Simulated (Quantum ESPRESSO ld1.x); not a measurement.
Values are calculated unless marked as measured or tabulated.
Lr3+, configuration [Hg] 5f14 6p5 7p1 (not the ground configuration). Level of theory: scalar-relativistic Kohn-Sham, exchange-only LDA, spin-polarised, spherical densities, point nucleus; open shells are filled with parallel spins first (ld1.x of Quantum ESPRESSO 7.5). Some entries of the table are withheld. Estimate them.

| orbital | occ. | eigenvalue (eV) | <r> (bohr) | <r^2> (bohr^2) |
|---|---|---|---|---|
| 1s up | 1 | -154268.349 | 0.01138 | 0.0001857 |
| 1s down | 1 | -154268.282 | 0.01138 | 0.0001857 |
| 2s up | 1 | -30209.192 | 0.04778 | 0.002734 |
| 2s down | 1 | -30209.153 | 0.04778 | 0.002734 |
| 2p up | 3 | -23852.289 | 0.04635 | 0.002642 |
| 2p down | 3 | -23852.238 | 0.04635 | 0.002642 |
| 3s up | 1 | -7911.906 | 0.1239 | 0.01762 |
| 3s down | 1 | -7911.875 | 0.1239 | 0.01762 |
| 3p up | 3 | -6194.052 | 0.1312 | 0.02001 |
| 3p down | 3 | -6194.019 | 0.1312 | 0.02001 |
| 3d up | 5 | -4977.305 | 0.1202 | 0.01686 |
| 3d down | 5 | -4977.273 | 0.1202 | 0.01686 |
| 4s up | 1 | -2164.201 | 0.2655 | 0.07955 |
| 4s down | 1 | -2164.148 | 0.2655 | 0.07954 |
| 4p up | 3 | -1607.036 | 0.2919 | 0.09673 |
| 4p down | 3 | -1606.978 | 0.2919 | 0.09673 |
| 4d up | 5 | -1143.645 | 0.3014 | 0.1044 |
| 4d down | 5 | -1143.584 | 0.3014 | 0.1044 |
| 4f up | 7 | -683.753 | 0.2898 | 0.09732 |
| 4f down | 7 | -683.697 | 0.2898 | 0.09731 |
| 5s up | 1 | -530.874 | 0.5340 | 0.3188 |
| 5s down | 1 | -530.772 | 0.5340 | 0.3188 |
| 5p up | 3 | -350.177 | 0.6104 | 0.4183 |
| 5p down | 3 | -350.069 | 0.6103 | 0.4181 |
| 5d up | 5 | -189.026 | 0.7024 | 0.5604 |
| 5d down | 5 | -188.856 | 0.7019 | 0.5595 |
| 6s up | 1 | -102.578 | 1.163 | 1.511 |
| 6s down | 1 | -101.820 | 1.161 | 1.505 |
| 6p up | 3 | (1) | 1.466 | 2.412 |
| 6p down | 2 | (2) | 1.461 | 2.394 |
| 5f up | 7 | (3) | 0.9751 | (4) |
| 5f down | 7 | (5) | 0.9688 | (6) |
| 7p up | 1 | -20.016 | 3.490 | 13.49 |
| 7p down | 0 | -17.616 | 3.487 | 13.57 |

Answer. 
(1) 6p up eigenvalue (eV): -60.408
(2) 6p down eigenvalue (eV): -59.422
(3) 5f up eigenvalue (eV): -42.884
(4) 5f up <r^2> (bohr^2): 1.144
(5) 5f down eigenvalue (eV): -42.418
(6) 5f down <r^2> (bohr^2): 1.127

Run time: the calculation behind this took 1.1 s on one thread of Intel Xeon at 2.6 GHz. The host was shared, so the time is rough.
